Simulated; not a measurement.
Abridged output of a molecular run:

```
Functional definition: HF
2027 factors; integrals over basis functions are off by at most 9.7e-4 eV
mean field evaluation 1: about -41250.5287 eV, gradient 3.6e1 eV
mean field evaluation 2: about -41250.9165 eV, gradient 3.7e1 eV
mean field evaluation 4: about -41254.8076 eV, gradient 3.6e0 eV
mean field evaluation 8: about -41254.8708 eV, gradient 2.2e-1 eV
mean field -41254.87112097 eV, -1516.0885501395 hartree, gradient 2.5e-6 eV, S^2 0.000000; 0 other end points of the search recorded, 0 dependent functions left out
22 core orbitals not correlated: weight in the atoms' cores, before any rotation towards them, 1.000 or more for the frozen orbitals, at most 0.000 for the correlated occupied ones
reference -41254.87112097 eV, -1516.0885501395 hartree; 19, 19 occupied and 315, 315 virtual orbitals, 2027 factors
second order -26.42287132 eV of doubles, -0.00000000 eV of singles
cycle   1  -27.87481178 eV  change    -1.5e0 eV  update   1.1e-1
cycle   2  -28.55462759 eV  change   -6.8e-1 eV  update   3.0e-2
cycle   3  -28.65579166 eV  change   -1.0e-1 eV  update   1.3e-2
cycle   4  -28.64737825 eV  change    8.4e-3 eV  update   3.0e-3
cycle   5  -28.64617979 eV  change    1.2e-3 eV  update   1.1e-3
cycle   6  -28.64607557 eV  change    1.0e-4 eV  update   3.2e-4
cycle   7  -28.64597863 eV  change    9.7e-5 eV  update   1.2e-4
cycle   8  -28.64599990 eV  change   -2.1e-5 eV  update   4.0e-5
perturbative correction -1.21391441 eV, -0.0446105317 hartree
Total energy: -41284.73103528 eV, -1517.1858817507 hartree
```

Its atoms:

Cartesian coordinates in Å:
```
C -1.476 0.784 -0.331
Si 0.334 0.740 -0.776
C 1.399 1.469 0.565
S 1.009 -1.268 -1.242
Si -0.107 -2.434 0.112
Cl 0.188 -1.892 2.082
H -1.671 0.291 0.624
H -2.090 0.311 -1.100
H -1.791 1.828 -0.237
H 0.562 1.458 -2.058
H 1.122 2.513 0.742
H 2.453 1.437 0.283
H 1.277 0.915 1.499
H -1.564 -2.324 -0.116
H 0.355 -3.829 -0.047
```

Task: Which basis set was used?
A. def2-SVP
B. cc-pV(Q+d)Z
C. def2-TZVPPD
D. def2-TZVPP

Result: D. It gives 356 functions.

Task: Write the keys of the input that set method, charge and spin (a neutral closed shell needs none for the last two).

Result: 
```yaml
correlation: {method: ccsd_t}
```

Wall time of a run on this molecule (15 atoms): CCSD(T)/def2-TZVPP single point, 23 s. It ran on one NVIDIA H100 GPU, with 2 threads of AMD EPYC 7R13. The host and GPU were shared, and the program was a development build.
